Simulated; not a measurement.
Consider the ligand exchange at a B–C bond: `BCCI` + `N=CO` → `BN=CO` + `CCI`.

Program: an electronic-structure code. Geometries: PBE0-D4/def2-TZVP. ΔE: electronic, gas phase. CCSD(T)/CBS adds triple-zeta CCSD(T) − MP2 to the extrapolated MP2 energy (def2 sets, frozen cores). This one scheme is used for every species. Functionals use def2-TZVPP. B3LYP here is the variant with VWN-RPA as its local correlation; programs differ in this. Elements past krypton have def2 core potentials. For I outer-core shells are correlated without core-valence functions, which leaves a few kJ/mol of doubt a bond. Each species was taken in one conformer, which may not be the lowest.

CCSD(T)/CBS gives -104.2 kJ/mol.

Another level gave -104.8 kJ/mol. Which?
A. PBE0/def2-TZVPP
B. HF/def2-TZVPP
C. CCSD(T)/def2-TZVPP
D. B3LYP-D4/def2-TZVPP

C. CCSD(T)/def2-TZVPP -104.8, HF/def2-TZVPP -98.5, B3LYP-D4 -117.7, PBE0 -113.5 kJ/mol.

Largest T1 diagnostic among the species: 0.015.

From PBE to PBE0 (25 % exact exchange), in def2-TZVPP and without D4, ΔE moves by +6.9 kJ/mol. In def2-TZVPP, CCSD(T) changes the Hartree–Fock value by −6.3 kJ/mol (the triples alone add −2.1 kJ/mol) and MP2 changes it by −8.3 kJ/mol.

CCSD(T)/CBS has its own doubt, a few kJ/mol and more with outer-core shells, so smaller differences from it don't rank the levels.

Wall times of runs on species here (6 to 10 atoms): PBE0-D4/def2-TZVPP single point (4 runs), 0.85 to 3.5 s each; CCSD(T)/def2-TZVPP single point (4 runs), 8 s to 2.3 min each. They ran on 2 to 4 threads of various Arm Neoverse processors. The hosts were shared with other jobs. The program was a development build.
